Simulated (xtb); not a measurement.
xtb input:

```bash
xtb mol.xyz --gfnff --opt tight --chrg 1 --uhf 0
```
mol.xyz:
```
2

Hg    -0.00000000    -0.00000000    -0.39797072
Cl     0.00000000     0.00000000     1.87280339
```

Question: Which total energy does the run end on?

Answer: 1.38319 Eh (GFN-FF).
